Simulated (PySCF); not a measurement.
CH4ClFOSi. Atoms are numbered in the order given.

```xyz
9

Si     0.0754     0.1513     0.4500
F     -0.0078     1.7388     0.1421
Cl     1.8596    -0.5637    -0.2523
O     -1.1141    -0.6265    -0.3625
C     -2.5035    -0.3707    -0.2622
H     -0.0143    -0.0139     1.9134
H     -2.7472     0.6554    -0.5867
H     -2.8703    -0.5101     0.7709
H     -3.0326    -1.0801    -0.9150
```
Charge 0, spin multiplicity 1.

Coordinates come from a B3LYP-D3(BJ)/def2-SVP optimisation. The structure was generated by enumeration, and PubChem lists no compound with its InChIKey, so it may never have been made. One conformer was computed; it need not be the lowest.

Method: PBE/def2-TZVP (PySCF).

Atomic charges (e):

```tsv
atom	meta-Löwdin	Mulliken	IAO
Si1	1.21	0.61	1.35
F2	-0.48	-0.27	-0.51
Cl3	-0.26	-0.19	-0.29
O4	-0.58	-0.27	-0.62
C5	-0.13	-0.22	-0.22
H6	-0.12	-0.04	-0.16
H7	0.12	0.13	0.14
H8	0.11	0.12	0.14
H9	0.13	0.14	0.16
```

Computed Mayer and Wiberg (Löwdin basis) orders of the bonds:
```csv
bond,Mayer,Wiberg
Si1–F2,1.15,1.74
Si1–Cl3,1.23,1.89
Si1–O4,1.27,1.64
O4–C5,0.96,1.50
Si1–H6,0.92,0.92
C5–H7,0.96,0.94
C5–H8,0.96,0.94
C5–H9,0.96,0.94
```
